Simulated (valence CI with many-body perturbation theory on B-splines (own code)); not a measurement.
# E1 transitions of Md XCV

Calculated by valence CI with perturbative core correlation (CI+MBPT): five valence electrons over a frozen Dirac-Fock core [He], a basis of 11 s, 11 p, 10 d, 8 f, 5 g, 2 h functions for each j, with the one-electron correlation potential Σ1 (screened to all orders), the two-electron term Σ2, the three-electron term Σ3, Breit, model QED; selected single and double excitations, second order for the rest, scaled by the run's own slope (own B-spline code, finite nucleus).

The last digits are not significant, and no measured levels were compared; by estimate large intervals hold to a few tenths of a per cent, small ones and those within an open d or f shell to about a per cent. Among the levels kept, up to 7700 cm⁻¹ of a level comes from second order outside the variational space, and about a tenth of that is noise between levels of different J, which matters for small intervals.

Lines 101 to 150 of 600 in falling wavelength, among levels below 29753 eV, chosen from the strongest by gf and those to the six lowest levels. Wavelengths and rates use the calculated energies. Electric multipoles are in the length gauge, E1 and E2 with the static RPA response of the core. Weak lines are less certain than strong ones. Lines between different terms over intervals too small for the method are left out, as are lines whose strength nearly cancels.

Levels are named by their leading jj configuration (3d3/2^4 stands for four electrons in 3d with j = 3/2), which in mixed levels can hold well under half, so a name can repeat and another be missing. Letters in brackets count levels of one name in rising energy.

```csv
λ vac (Å),Upper,Lower,A (s⁻¹),S (a.u.) with core polarisation,S without
19.81,(2s 2p1/2^2 2p3/2 3p3/2) J=5/2 [b],(2s^2 2p1/2 2p3/2 3p3/2) J=3/2 [b],6.42e+10,1.48e-03,1.48e-03
19.37,(2s 2p1/2^2 2p3/2^2) J=1/2,(2s^2 2p1/2 2p3/2^2) J=1/2,1.43e+11,1.02e-03,1.03e-03
19.24,(2s 2p1/2^2 2p3/2 3d5/2) J=5/2 [b],(2s^2 2p1/2 2p3/2 3d5/2) J=7/2 [b],8.87e+10,1.87e-03,1.87e-03
19.12,(2s 2p1/2^2 2p3/2 3p3/2) J=3/2 [b],(2s^2 2p1/2 2p3/2 3p3/2) J=5/2 [b],1.21e+11,1.67e-03,1.68e-03
18.93,(2s 2p1/2^2 2p3/2 3d3/2) J=5/2 [b],(2s^2 2p1/2 2p3/2 3d3/2) J=7/2,1.04e+11,2.10e-03,2.10e-03
18.79,(2s 2p1/2^2 2p3/2 3d5/2) J=7/2 [b],(2s^2 2p1/2 2p3/2 3d5/2) J=9/2,1.01e+11,2.64e-03,2.64e-03
18.61,(2s 2p1/2^2 2p3/2 3p3/2) J=5/2 [b],(2s^2 2p1/2 2p3/2 3p3/2) J=7/2,1.09e+11,2.09e-03,2.09e-03
18.60,(2s 2p1/2^2 2p3/2 3p1/2) J=3/2 [b],(2s^2 2p1/2 2p3/2 3p1/2) J=5/2,1.32e+11,1.68e-03,1.68e-03
16.86,(2s 2p1/2^2 2p3/2^2) J=3/2,(2s^2 2p1/2 2p3/2^2) J=5/2,1.72e+11,1.62e-03,1.62e-03
16.46,(2s 2p1/2^2 2p3/2^2) J=3/2,(2s^2 2p1/2 2p3/2^2) J=3/2,4.77e+10,4.20e-04,4.21e-04
16.21,(2p1/2^2 2p3/2^3) J=3/2,(2s 2p1/2 2p3/2^3) J=5/2,2.90e+11,2.44e-03,2.44e-03
14.96,(2s^2 2p1/2^2 4d3/2) J=3/2,(2s^2 2p1/2^2 4p1/2) J=1/2,8.48e+12,5.60e-02,5.60e-02
14.63,(2s^2 2p1/2^2 4p3/2) J=3/2,(2s^2 2p1/2^2 4s) J=1/2,9.84e+12,6.08e-02,6.08e-02
14.51,(2s^2 2p1/2 2p3/2 3p3/2) J=3/2 [a],(2s^2 2p1/2^2 4s) J=1/2,3.78e+11,2.28e-03,2.28e-03
9.247,(2s^2 2p1/2^2 6p1/2) J=1/2,(2s^2 2p1/2^2 5d3/2) J=3/2,2.48e+13,1.94e-02,1.94e-02
9.223,(2s^2 2p1/2^2 6s) J=1/2,(2s^2 2p1/2^2 5p3/2) J=3/2,3.97e+13,3.08e-02,3.08e-02
8.440,(2s^2 2p1/2^2 6p3/2) J=3/2,(2s^2 2p1/2^2 5d5/2) J=5/2,1.15e+13,1.37e-02,1.37e-02
8.429,(2s^2 2p1/2^2 6d3/2) J=3/2,(2s^2 2p1/2^2 5f5/2) J=5/2,5.36e+12,6.33e-03,6.33e-03
8.356,(2s^2 2p1/2^2 6d5/2) J=5/2,(2s^2 2p1/2^2 5f7/2) J=7/2,4.05e+12,7.00e-03,7.00e-03
8.327,(2s^2 2p1/2^2 6f5/2) J=5/2,(2s^2 2p1/2^2 5g7/2) J=7/2,1.23e+12,2.10e-03,2.10e-03
8.326,(2s^2 2p1/2^2 6f7/2) J=7/2,(2s^2 2p1/2^2 5g9/2) J=9/2,1.07e+12,2.45e-03,2.45e-03
8.244,(2s^2 2p1/2^2 6h9/2) J=9/2,(2s^2 2p1/2^2 5g9/2) J=9/2,2.93e+12,8.11e-03,8.11e-03
8.193,(2s^2 2p1/2^2 6h11/2) J=11/2,(2s^2 2p1/2^2 5g9/2) J=9/2,1.34e+14,4.36e-01,4.36e-01
8.183,(2s^2 2p1/2^2 6g7/2) J=7/2,(2s^2 2p1/2^2 5f7/2) J=7/2,3.23e+12,6.99e-03,6.99e-03
8.113,(2s^2 2p1/2^2 6h9/2) J=9/2,(2s^2 2p1/2^2 5g7/2) J=7/2,1.33e+14,3.50e-01,3.50e-01
8.108,(2s^2 2p1/2^2 6g9/2) J=9/2,(2s^2 2p1/2^2 5f7/2) J=7/2,9.02e+13,2.37e-01,2.37e-01
8.036,(2s^2 2p1/2^2 6f5/2) J=5/2,(2s^2 2p1/2^2 5d5/2) J=5/2,4.04e+12,6.21e-03,6.21e-03
7.964,(2s^2 2p1/2^2 6g7/2) J=7/2,(2s^2 2p1/2^2 5f5/2) J=5/2,8.81e+13,1.76e-01,1.76e-01
7.930,(2s^2 2p1/2^2 6p3/2) J=3/2,(2s^2 2p1/2^2 5d3/2) J=3/2,9.38e+11,9.24e-04,9.23e-04
7.911,(2s^2 2p1/2^2 6f7/2) J=7/2,(2s^2 2p1/2^2 5d5/2) J=5/2,5.80e+13,1.13e-01,1.13e-01
7.751,(2s^2 2p1/2^2 6d3/2) J=3/2,(2s^2 2p1/2^2 5p3/2) J=3/2,6.52e+12,6.00e-03,6.00e-03
7.573,(2s^2 2p1/2^2 6f5/2) J=5/2,(2s^2 2p1/2^2 5d3/2) J=3/2,5.30e+13,6.82e-02,6.82e-02
7.496,(2s^2 2p1/2^2 6d5/2) J=5/2,(2s^2 2p1/2^2 5p3/2) J=3/2,3.24e+13,4.04e-02,4.04e-02
7.146,(2s^2 2p1/2^2 6s) J=1/2,(2s^2 2p1/2^2 5p1/2) J=1/2,1.04e+13,3.75e-03,3.75e-03
6.931,(2s^2 2p1/2^2 6p1/2) J=1/2,(2s^2 2p1/2^2 5s) J=1/2,2.50e+13,8.20e-03,8.20e-03
6.465,(2s 2p1/2^2 2p3/2 3p3/2) J=5/2 [a],(2s 2p1/2^2 2p3/2 3s) J=3/2 [b],1.52e+12,1.22e-03,1.22e-03
6.427,(2s^2 2p1/2 2p3/2 3d3/2) J=3/2 [a],(2s^2 2p1/2 2p3/2 3p1/2) J=3/2 [b],1.88e+12,9.87e-04,9.87e-04
6.422,(2s 2p1/2^2 2p3/2 3p3/2) J=1/2 [a],(2s 2p1/2^2 2p3/2 3s) J=3/2 [b],3.79e+12,9.90e-04,9.90e-04
6.360,(2s 2p1/2^2 2p3/2 3p3/2) J=1/2 [a],(2s 2p1/2^2 2p3/2 3s) J=1/2,3.20e+12,8.13e-04,8.13e-04
6.345,(2s^2 2p1/2 2p3/2 3d5/2) J=5/2 [b],(2s 2p1/2^2 2p3/2 3s) J=3/2 [b],1.79e+12,1.36e-03,1.36e-03
6.334,(2s^2 2p1/2 2p3/2 3d3/2) J=5/2 [b],(2s^2 2p1/2 2p3/2 3p1/2) J=3/2 [b],1.53e+13,1.15e-02,1.15e-02
6.302,(2s^2 2p1/2 2p3/2 3d3/2) J=3/2 [b],(2s^2 2p1/2 2p3/2 3p1/2) J=3/2 [b],1.58e+13,7.81e-03,7.81e-03
6.249,(2s^2 2p1/2 2p3/2 3d3/2) J=1/2 [b],(2s^2 2p1/2 2p3/2 3p1/2) J=3/2 [b],1.88e+13,4.52e-03,4.52e-03
6.230,(2s^2 2p1/2^2 6d3/2) J=3/2,(2s^2 2p1/2^2 5p1/2) J=1/2,1.38e+13,6.60e-03,6.60e-03
6.179,(2s 2p1/2^2 2p3/2 3d3/2) J=5/2 [a],(2s 2p1/2^2 2p3/2 3p1/2) J=3/2 [a],1.30e+13,9.11e-03,9.11e-03
6.167,(2s 2p1/2^2 2p3/2 3d3/2) J=5/2 [a],(2s 2p1/2^2 2p3/2 3p1/2) J=5/2,1.50e+13,1.04e-02,1.04e-02
6.163,(2s^2 2p1/2^2 6p3/2) J=3/2,(2s^2 2p1/2^2 5s) J=1/2,5.35e+12,2.47e-03,2.47e-03
6.161,(2s 2p1/2^2 2p3/2 3d3/2) J=3/2 [b],(2s 2p1/2^2 2p3/2 3p1/2) J=3/2 [b],1.22e+13,5.64e-03,5.64e-03
6.159,(2s^2 2p1/2^2 4d5/2) J=5/2,(2s^2 2p1/2 2p3/2 3p1/2) J=3/2 [b],8.65e+11,5.98e-04,5.98e-04
6.158,(2s 2p1/2^2 2p3/2 3d3/2) J=3/2 [b],(2s 2p1/2^2 2p3/2 3p1/2) J=1/2,1.55e+13,7.15e-03,7.15e-03
```

A run of the calculation behind this took 2 min of wall time on one thread of Arm Neoverse V1. The host was shared with other jobs.
